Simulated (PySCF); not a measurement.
PySCF input for ZnF, SMILES [F][Zn] (connectivity only; charge and spin as stated), neutral, multiplicity 2, r2SCAN/def2-TZVPD. Coordinates come from a PBE0-D3(BJ)/def2-TZVPD optimisation. The multiplicity is an assumed one; other spin states were not compared.

```python
import numpy as np
from pyscf import gto, scf, dft, lo
from pyscf.data import radii
from pyscf.prop.polarizability import uks as pol

mol = gto.M(
    atom='''
    Zn    0.00000000    0.00000000   -0.41306000
    F     0.00000000    0.00000000    1.37686666
    ''',
    basis='def2-TZVPD',
    charge=0,
    spin=1,
    max_memory=1600,
    verbose=4,
)
mf = dft.UKS(mol, xc='r2scan').density_fit(auxbasis='def2-universal-jkfit')
mf.grids.level = 4
mf.conv_tol = 1e-10
mf.max_cycle = 100
mf.kernel()
fine, coarse = mf.grids, dft.Grids(mol).set(level=1).build(with_non0tab=True)
for _ in range(3):  # follow internal instabilities
    mf.grids = coarse
    mo, _, stable, _ = mf.stability(return_status=True, nroots=4)
    mf.grids = fine
    if stable:
        break
    mf.kernel(mf.make_rdm1(mo, mf.mo_occ))
mf.analyze()

# [left out here: the lines that compute and print the populations, bond orders and multipoles]
```

Program output:

```
[...]
MO #35  energy= 0.279134993362188  | 0.261588439785166  occ= 0 | 0
MO #36  energy= 0.311684661273895  | 0.312176100991779  occ= 0 | 0
MO #37  energy= 0.324038961500578  | 0.31534806380811   occ= 0 | 0
MO #38  energy= 0.324038961500594  | 0.315348063808138  occ= 0 | 0
MO #39  energy= 0.470865252669533  | 0.461089984453402  occ= 0 | 0
MO #40  energy= 0.557996785553997  | 0.558388845342984  occ= 0 | 0
MO #41  energy= 0.557998074628076  | 0.558392572992058  occ= 0 | 0
MO #42  energy= 0.664302557712271  | 0.660537245828521  occ= 0 | 0
MO #43  energy= 0.697005485083305  | 0.692961794703785  occ= 0 | 0
MO #44  energy= 0.697005485083324  | 0.692961794703801  occ= 0 | 0
MO #45  energy= 0.821480379027262  | 0.814379826352342  occ= 0 | 0
MO #46  energy= 0.821480379027355  | 0.814379826352436  occ= 0 | 0
MO #47  energy= 1.09458994792072   | 1.09304126368424   occ= 0 | 0
MO #48  energy= 1.17191837636156   | 1.16284866925609   occ= 0 | 0
MO #49  energy= 1.17191870315994   | 1.16285210909376   occ= 0 | 0
MO #50  energy= 1.17508510561567   | 1.1710237676571    occ= 0 | 0
MO #51  energy= 1.24467482753123   | 1.24768349753545   occ= 0 | 0
MO #52  energy= 1.24467482753129   | 1.24768349753555   occ= 0 | 0
MO #53  energy= 1.47784718742122   | 1.47232929129572   occ= 0 | 0
MO #54  energy= 2.19990181772274   | 2.20543017773382   occ= 0 | 0
MO #55  energy= 2.30321354414533   | 2.30553975102166   occ= 0 | 0
MO #56  energy= 2.30323369684139   | 2.30554309874999   occ= 0 | 0
MO #57  energy= 2.31231300151252   | 2.30998395812967   occ= 0 | 0
MO #58  energy= 2.31231300151258   | 2.30998395812975   occ= 0 | 0
MO #59  energy= 2.3712492398355    | 2.37772923830158   occ= 0 | 0
MO #60  energy= 2.37124923983559   | 2.37772923830165   occ= 0 | 0
MO #61  energy= 2.72650832002877   | 2.73154369867476   occ= 0 | 0
MO #62  energy= 3.40602394273398   | 3.40958505872838   occ= 0 | 0
MO #63  energy= 3.40602394273402   | 3.40958505872843   occ= 0 | 0
MO #64  energy= 3.51626526316061   | 3.53061664632195   occ= 0 | 0
MO #65  energy= 3.78362997606701   | 3.79008518704195   occ= 0 | 0
MO #66  energy= 4.18390336679157   | 4.19438587890869   occ= 0 | 0
MO #67  energy= 4.75018140167765   | 4.74405626713116   occ= 0 | 0
MO #68  energy= 4.75018140927331   | 4.74405677461017   occ= 0 | 0
MO #69  energy= 4.81688528544394   | 4.81106886134098   occ= 0 | 0
MO #70  energy= 4.81688528544397   | 4.81106886134105   occ= 0 | 0
MO #71  energy= 4.97136700414159   | 4.96369414968147   occ= 0 | 0
MO #72  energy= 6.47504363839508   | 6.47701601898233   occ= 0 | 0
MO #73  energy= 6.47504363839529   | 6.47701601898257   occ= 0 | 0
MO #74  energy= 6.47976624241108   | 6.48091452364145   occ= 0 | 0
MO #75  energy= 6.47976638627377   | 6.48091465429505   occ= 0 | 0
MO #76  energy= 6.4888168770227    | 6.49083205882045   occ= 0 | 0
MO #77  energy= 6.48881687702271   | 6.49083205882047   occ= 0 | 0
MO #78  energy= 6.52331951192285   | 6.52600672135198   occ= 0 | 0
MO #79  energy= 7.01744173780782   | 7.02916925602612   occ= 0 | 0
MO #80  energy= 7.01744503813359   | 7.02917324692828   occ= 0 | 0
MO #81  energy= 7.03651462418552   | 7.03655569953361   occ= 0 | 0
MO #82  energy= 7.03651462418579   | 7.03655569953386   occ= 0 | 0
MO #83  energy= 7.05307045181496   | 7.07162711968517   occ= 0 | 0
MO #84  energy= 7.05307045181501   | 7.07162711968524   occ= 0 | 0
MO #85  energy= 7.1209988079265    | 7.14175113768754   occ= 0 | 0
MO #86  energy= 8.58230224429849   | 8.58432554871849   occ= 0 | 0
MO #87  energy= 8.58232152042007   | 8.58434890828796   occ= 0 | 0
MO #88  energy= 8.62110205157665   | 8.64130529283394   occ= 0 | 0
MO #89  energy= 8.62110205157672   | 8.64130529283403   occ= 0 | 0
MO #90  energy= 8.74752946242599   | 8.77370951272732   occ= 0 | 0
MO #91  energy= 57.0926567482346   | 57.093828713765    occ= 0 | 0

To work with the spin densities directly, `use mulliken_meta_spin()` only printing them here.

 ** Mulliken spin pop alpha/beta on meta-lowdin orthogonal AOs **
 ** Mulliken Spin Density (per AO)  **
spin_pop of  0 Zn 1s        0.00000
spin_pop of  0 Zn 2s        0.00001
spin_pop of  0 Zn 3s        0.00005
spin_pop of  0 Zn 4s        0.75146
spin_pop of  0 Zn 5s        0.00013
spin_pop of  0 Zn 6s        0.00014
spin_pop of  0 Zn 2px       0.00000
spin_pop of  0 Zn 2py       0.00000
spin_pop of  0 Zn 2pz       0.00000
spin_pop of  0 Zn 3px      -0.00000
spin_pop of  0 Zn 3py      -0.00000
spin_pop of  0 Zn 3pz      -0.00001
spin_pop of  0 Zn 4px       0.00295
spin_pop of  0 Zn 4py       0.00295
spin_pop of  0 Zn 4pz       0.06852
spin_pop of  0 Zn 5px       0.00022
spin_pop of  0 Zn 5py       0.00022
spin_pop of  0 Zn 5pz       0.00271
spin_pop of  0 Zn 6px       0.00005
spin_pop of  0 Zn 6py       0.00005
spin_pop of  0 Zn 6pz       0.00013
spin_pop of  0 Zn 7px       0.00002
spin_pop of  0 Zn 7py       0.00002
spin_pop of  0 Zn 7pz       0.00043
spin_pop of  0 Zn 3dxy     -0.00064
spin_pop of  0 Zn 3dyz     -0.00174
spin_pop of  0 Zn 3dz^2     0.01085
spin_pop of  0 Zn 3dxz     -0.00174
spin_pop of  0 Zn 3dx2-y2   -0.00064
spin_pop of  0 Zn 4dxy      0.00021
spin_pop of  0 Zn 4dyz      0.00010
spin_pop of  0 Zn 4dz^2     0.00111
spin_pop of  0 Zn 4dxz      0.00010
spin_pop of  0 Zn 4dx2-y2    0.00021
spin_pop of  0 Zn 5dxy      0.00041
spin_pop of  0 Zn 5dyz      0.00038
spin_pop of  0 Zn 5dz^2     0.00271
spin_pop of  0 Zn 5dxz      0.00038
spin_pop of  0 Zn 5dx2-y2    0.00041
spin_pop of  0 Zn 6dxy      0.00002
spin_pop of  0 Zn 6dyz     -0.00001
spin_pop of  0 Zn 6dz^2     0.00061
spin_pop of  0 Zn 6dxz     -0.00001
spin_pop of  0 Zn 6dx2-y2    0.00002
spin_pop of  0 Zn 4f-3      0.00000
spin_pop of  0 Zn 4f-2      0.00000
spin_pop of  0 Zn 4f-1      0.00000
spin_pop of  0 Zn 4f+0      0.00000
spin_pop of  0 Zn 4f+1      0.00000
spin_pop of  0 Zn 4f+2      0.00000
spin_pop of  0 Zn 4f+3      0.00000
spin_pop of  1 F 1s       -0.00000
spin_pop of  1 F 2s        0.01402
spin_pop of  1 F 3s        0.01745
spin_pop of  1 F 4s        0.00409
spin_pop of  1 F 5s        0.00014
spin_pop of  1 F 6s       -0.00003
spin_pop of  1 F 2px      -0.00223
spin_pop of  1 F 2py      -0.00223
spin_pop of  1 F 2pz       0.11564
spin_pop of  1 F 3px       0.00008
spin_pop of  1 F 3py       0.00008
spin_pop of  1 F 3pz       0.00425
spin_pop of  1 F 4px       0.00004
spin_pop of  1 F 4py       0.00004
spin_pop of  1 F 4pz       0.00151
spin_pop of  1 F 5px      -0.00003
spin_pop of  1 F 5py      -0.00003
spin_pop of  1 F 5pz       0.00361
spin_pop of  1 F 3dxy     -0.00000
spin_pop of  1 F 3dyz      0.00003
spin_pop of  1 F 3dz^2     0.00026
spin_pop of  1 F 3dxz      0.00003
spin_pop of  1 F 3dx2-y2   -0.00000
spin_pop of  1 F 4dxy     -0.00000
spin_pop of  1 F 4dyz      0.00003
spin_pop of  1 F 4dz^2    -0.00002
spin_pop of  1 F 4dxz      0.00003
spin_pop of  1 F 4dx2-y2   -0.00000
spin_pop of  1 F 5dxy      0.00000
spin_pop of  1 F 5dyz      0.00011
spin_pop of  1 F 5dz^2     0.00021
spin_pop of  1 F 5dxz      0.00011
spin_pop of  1 F 5dx2-y2    0.00000
spin_pop of  1 F 4f-3      0.00000
spin_pop of  1 F 4f-2      0.00000
spin_pop of  1 F 4f-1      0.00001
spin_pop of  1 F 4f+0      0.00001
spin_pop of  1 F 4f+1      0.00001
spin_pop of  1 F 4f+2      0.00000
spin_pop of  1 F 4f+3      0.00000
 ** Mulliken Spin Density (per atom)  **
spin density of  0 Zn =      0.84280
spin density of  1 F =      0.15720
 ** Mulliken pop alpha/beta on meta-lowdin orthogonal AOs **
 ** Mulliken pop       alpha | beta **
pop of  0 Zn 1s        0.99999 | 0.99999
pop of  0 Zn 2s        0.99988 | 0.99987
pop of  0 Zn 3s        0.99969 | 0.99965
pop of  0 Zn 4s        0.92059 | 0.16912
pop of  0 Zn 5s        0.00409 | 0.00396
pop of  0 Zn 6s        0.00053 | 0.00039
pop of  0 Zn 2px       0.99998 | 0.99998
pop of  0 Zn 2py       0.99998 | 0.99998
pop of  0 Zn 2pz       0.99998 | 0.99998
pop of  0 Zn 3px       0.99997 | 0.99997
pop of  0 Zn 3py       0.99997 | 0.99997
pop of  0 Zn 3pz       0.99998 | 0.99998
pop of  0 Zn 4px       0.00821 | 0.00526
pop of  0 Zn 4py       0.00821 | 0.00526
pop of  0 Zn 4pz       0.07254 | 0.00402
pop of  0 Zn 5px       0.00103 | 0.00081
pop of  0 Zn 5py       0.00103 | 0.00081
pop of  0 Zn 5pz       0.00422 | 0.00151
pop of  0 Zn 6px       0.00021 | 0.00015
pop of  0 Zn 6py       0.00021 | 0.00015
pop of  0 Zn 6pz       0.00016 | 0.00003
pop of  0 Zn 7px       0.00006 | 0.00004
pop of  0 Zn 7py       0.00006 | 0.00004
pop of  0 Zn 7pz       0.00047 | 0.00004
pop of  0 Zn 3dxy      0.99881 | 0.99945
pop of  0 Zn 3dyz      0.99779 | 0.99953
pop of  0 Zn 3dz^2     0.99257 | 0.98171
pop of  0 Zn 3dxz      0.99779 | 0.99953
pop of  0 Zn 3dx2-y2    0.99881 | 0.99945
pop of  0 Zn 4dxy      0.00030 | 0.00008
pop of  0 Zn 4dyz      0.00057 | 0.00047
pop of  0 Zn 4dz^2     0.00120 | 0.00010
pop of  0 Zn 4dxz      0.00057 | 0.00047
pop of  0 Zn 4dx2-y2    0.00030 | 0.00008
pop of  0 Zn 5dxy      0.00085 | 0.00044
pop of  0 Zn 5dyz      0.00088 | 0.00049
pop of  0 Zn 5dz^2     0.00326 | 0.00055
pop of  0 Zn 5dxz      0.00088 | 0.00049
pop of  0 Zn 5dx2-y2    0.00085 | 0.00044
pop of  0 Zn 6dxy      0.00002 | 0.00000
pop of  0 Zn 6dyz      0.00000 | 0.00001
pop of  0 Zn 6dz^2     0.00074 | 0.00013
pop of  0 Zn 6dxz      0.00000 | 0.00001
pop of  0 Zn 6dx2-y2    0.00002 | 0.00000
pop of  0 Zn 4f-3      0.00000 | 0.00000
pop of  0 Zn 4f-2      0.00000 | 0.00000
pop of  0 Zn 4f-1      0.00000 | 0.00000
pop of  0 Zn 4f+0      0.00001 | 0.00001
pop of  0 Zn 4f+1      0.00000 | 0.00000
pop of  0 Zn 4f+2      0.00000 | 0.00000
pop of  0 Zn 4f+3      0.00000 | 0.00000
pop of  1 F 1s        0.99998 | 0.99998
pop of  1 F 2s        0.99470 | 0.98068
pop of  1 F 3s        0.01812 | 0.00067
pop of  1 F 4s        0.00412 | 0.00002
pop of  1 F 5s        0.00030 | 0.00015
pop of  1 F 6s        0.00015 | 0.00018
pop of  1 F 2px       0.98459 | 0.98682
pop of  1 F 2py       0.98459 | 0.98682
pop of  1 F 2pz       0.96698 | 0.85134
pop of  1 F 3px       0.00423 | 0.00416
pop of  1 F 3py       0.00423 | 0.00416
pop of  1 F 3pz       0.00602 | 0.00177
pop of  1 F 4px       0.00006 | 0.00002
pop of  1 F 4py       0.00006 | 0.00002
pop of  1 F 4pz       0.00220 | 0.00070
pop of  1 F 5px       0.00009 | 0.00012
pop of  1 F 5py       0.00009 | 0.00012
pop of  1 F 5pz       0.00474 | 0.00113
pop of  1 F 3dxy      0.00000 | 0.00001
pop of  1 F 3dyz      0.00083 | 0.00080
pop of  1 F 3dz^2     0.00156 | 0.00130
pop of  1 F 3dxz      0.00083 | 0.00080
pop of  1 F 3dx2-y2    0.00000 | 0.00001
pop of  1 F 4dxy      0.00001 | 0.00001
pop of  1 F 4dyz      0.00078 | 0.00076
pop of  1 F 4dz^2     0.00074 | 0.00076
pop of  1 F 4dxz      0.00078 | 0.00076
pop of  1 F 4dx2-y2    0.00001 | 0.00001
pop of  1 F 5dxy      0.00001 | 0.00001
pop of  1 F 5dyz      0.00071 | 0.00060
pop of  1 F 5dz^2     0.00046 | 0.00025
pop of  1 F 5dxz      0.00071 | 0.00060
pop of  1 F 5dx2-y2    0.00001 | 0.00001
pop of  1 F 4f-3      0.00000 | 0.00000
pop of  1 F 4f-2      0.00000 | 0.00000
pop of  1 F 4f-1      0.00001 | 0.00001
pop of  1 F 4f+0      0.00003 | 0.00002
pop of  1 F 4f+1      0.00001 | 0.00001
pop of  1 F 4f+2      0.00000 | 0.00000
pop of  1 F 4f+3      0.00000 | 0.00000
In total            20.00000 | 19.00000
 [note: PySCF takes these on meta-Lowdin orbitals]
 ** Mulliken atomic charges   ( Nelec_alpha | Nelec_beta ) **
charge of  0Zn =      0.80831  (    15.01724     14.17444 )
charge of  1F =     -0.80831  (     4.98276      4.82556 )
Dipole moment(X, Y, Z, Debye):  0.00000,  0.00000, -2.94885
Mulliken charges [ 0.5513 -0.5513] spin [0.924 0.076]
lowdin charges [ 0.6563 -0.6563] spin [0.802 0.198]
meta_lowdin charges [ 0.8083 -0.8083] spin [0.8428 0.1572]
bond order Zn1-F2: Mayer 0.609, Wiberg (Lowdin) 1.446
dipole / D [ 0.      0.     -2.9488] traceless quadrupole (Buckingham) / D A [[ 2.9286 -0.     -0.    ]
 [-0.      2.9286 -0.    ]
 [-0.     -0.     -5.8572]]
ESP charges [ 0.4034 -0.4034]
Isotropic polarizability 32.4001907251
Polarizability anisotropy 1.34552752556
```

Self-consistency was reached.

Cost: very roughly 100 core-seconds.
